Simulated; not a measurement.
Np LXXIII, configuration [Ar] 3d3 (the NIST ground configuration).

Method: scalar-relativistic Kohn-Sham, r2SCAN, spin-polarised, spherical densities, finite nucleus; open shells are filled with parallel spins first (spin-orbit coupling, left out, can overturn this in heavy ions); meta-GGA in the generalised Kohn-Sham scheme; Fermi nuclear charge, rms radius 5.7436 fm; computed with a radial shooting solver on a logarithmic mesh with Libxc functionals.

Energy parts (Ry):
| part | energy |
|---|---|
| total | -45673.9673 |
| kinetic | 55720.1130 |
| electron-nucleus | -105735.6830 |
| Hartree | 4869.5292 |
| exchange-correlation | -527.9265 |

Orbitals (lengths in bohr, moments of r in powers of bohr; r(90%) holds 90 % of the orbital's charge):
orbital,occ.,eigenvalue (Ry),<r>,r(90%)
1s up,1,-9186.510,0.01344,0.0249
1s down,1,-9186.507,0.01344,0.0249
2s up,1,-2065.637,0.05607,0.0875
2s down,1,-2063.642,0.05603,0.0875
2p up,3,-1783.446,0.05229,0.0854
2p down,3,-1781.745,0.05224,0.0853
3s up,1,-793.1702,0.1390,0.203
3s down,1,-790.7785,0.1392,0.203
3p up,3,-712.4342,0.1412,0.210
3p down,3,-710.0816,0.1414,0.210
3d up,3,-653.2031,0.1265,0.193
3d down,0,-650.1193,0.1268,0.194
4s up,0,-407.9880,0.2656,0.375
4s down,0,-406.4984,0.2658,0.376
4p up,0,-376.2498,0.2745,0.391
4p down,0,-374.7160,0.2749,0.392

The highest occupied level is 3d up at -8887.3 eV. For comparison, the ionisation energy in NIST's Atomic Spectra Database is 9070 eV (theoretical). In exact Kohn-Sham theory the highest level is minus the ionisation energy; the functional's error, spin-orbit coupling or QED terms that a run lacks, the filling of open shells and the uncertainty of a tabulated value can all part the two. Spin moment in Bohr magnetons: 3.

The run behind this needed 0.13 s on one thread (processor not recorded).
